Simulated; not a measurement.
One change: `O=[C]([AlH2])CBr` becomes `O=CCBr`.

PBE0-D4/def2-TZVP geometries, multiplicity 1. Each molecule was computed in one conformer, which needn't be the lowest. `O=[C]([AlH2])CBr` holds a close contact that its SMILES doesn't draw: Br···Al 2.71 Å.

Scalar relativity is left out up to krypton. Spin–orbit coupling is left out; it splits and shifts lone-pair levels of the heavy atoms by tenths of an eV.

```json
{"property": "LUMO energy (ωB97M-V/def2-TZVPP) / eV", "`O=[C]([AlH2])CBr`": "0.75"}
{"property": "LUMO energy (B3LYP/def2-TZVPP) / eV", "`O=[C]([AlH2])CBr`": "-1.72"}
{"property": "HOMO–LUMO gap (PBE/def2-TZVPP) / eV", "`O=[C]([AlH2])CBr`": "2.78"}
{"property": "zero-point energy (PBE0-D4/def2-TZVP) / kJ/mol", "`O=[C]([AlH2])CBr`": "130.5"}
{"property": "LUMO energy (PBE0/def2-TZVPP) / eV", "`O=[C]([AlH2])CBr`": "-1.49"}
{"property": "size of the dipole moment (B3LYP/def2-TZVPP) / D", "`O=[C]([AlH2])CBr`": "2.75"}
```

What does the change do to each property? (An estimate is asked.)

The calculation gave: 
```json
{"property": "LUMO energy (ωB97M-V/def2-TZVPP) / eV", "`O=CCBr`": "0.69", "shift": "-0.06"}
{"property": "LUMO energy (B3LYP/def2-TZVPP) / eV", "`O=CCBr`": "-1.85", "shift": "-0.13"}
{"property": "HOMO–LUMO gap (PBE/def2-TZVPP) / eV", "`O=CCBr`": "3.63", "shift": "0.85"}
{"property": "zero-point energy (PBE0-D4/def2-TZVP) / kJ/mol", "`O=CCBr`": "123.3", "shift": "-7.2"}
{"property": "LUMO energy (PBE0/def2-TZVPP) / eV", "`O=CCBr`": "-1.58", "shift": "-0.09"}
{"property": "size of the dipole moment (B3LYP/def2-TZVPP) / D", "`O=CCBr`": "1.96", "shift": "-0.79"}
```

With PBE0 the HOMO falls by 1.18 eV and the LUMO falls by 0.09 eV, so the gap widens by about 1.09 eV. PBE moves the HOMO by -0.95 eV and ωB97M-V by -1.28 eV. The zero-point energy changes by -7.2 kJ/mol with -6 modes. Dipoles are sizes alone; their direction can turn.

Positive LUMOs are unbound, so they and the gaps depend on the basis.

B3LYP here is the variant with VWN-RPA as its local correlation; programs differ in this.

Wall times of runs on species here (7 to 9 atoms): PBE0-D4/def2-TZVPP single point (2 runs), 2.5 to 3.6 s each; B97M-V/def2-TZVPP single point (2 runs), 6 to 12 s each; wB97M-V/def2-TZVPP single point (2 runs), 7.5 to 14 s each; PBE0-D4/def2-TZVP relaxation (2 runs), 34 to 35 s each; PBE0-D4/def2-TZVP vibrational analysis (2 runs), 68 s to 2.6 min each. They ran on 2 to 4 threads of Arm Neoverse V2 or Intel Xeon Platinum 8488C. The hosts were shared, and the program was a development build.
